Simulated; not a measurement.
All-electron atom: the dubnium ion Db3+ in [Rn] 5f14 6d1.75 7d0.25 (fractional occupations, a model configuration). All-electron calculation, scalar-relativistic Kohn-Sham, PBE, spin-unpolarised, spherical densities, finite nucleus; Fermi nuclear charge, rms radius 5.96 fm (estimated from 0.836 A^(1/3) + 0.57 fm). Program: a radial shooting solver on a logarithmic mesh with Libxc functionals.

Normalised radial functions P(r) = r R(r), r in bohr:

```
   r/bohr * 5d, o 6p (the largest magnitude, 1.41, reaches the edge; | marks zero, & curves that meet)
0.0006653                             &
0.0009236                             &
 0.001292                             &
 0.001794                             &
 0.002491                             &
 0.003458                             *o
   0.0048                             *o
 0.006663                             *o
 0.009324                             * o
  0.01294                             |* o
  0.01797                             | *o
  0.02494                             |  *o
  0.03462                             |  o  *
  0.04806                             o        *
  0.06726                          o  |          *
  0.09337                        o    |        *
   0.1296                           o *
   0.1799                 *           |    o
   0.2498              *              |     o
   0.3467                          o  *
   0.4852                   o         |                     *
   0.6735                            o|                          *
    0.935                             |             o  *
    1.298                             |     *            o
    1.802                             |*           o
    2.521                             *    o
      3.5                             *o
    4.859                             &
    6.745                             &
    9.363                             &
       13                             &
```

5d: eigenvalue -209.99 eV, 2 radial nodes at r = 0.131, 0.346 bohr, <r> = 0.675 bohr, 90 % of the charge inside 0.976 bohr. 6p: eigenvalue -65.185 eV, 4 radial nodes at r = 0.0497, 0.141, 0.317, 0.695 bohr, <r> = 1.39 bohr, 90 % of the charge inside 2.00 bohr.

The run behind this took 0.3 s on one thread (processor not recorded).
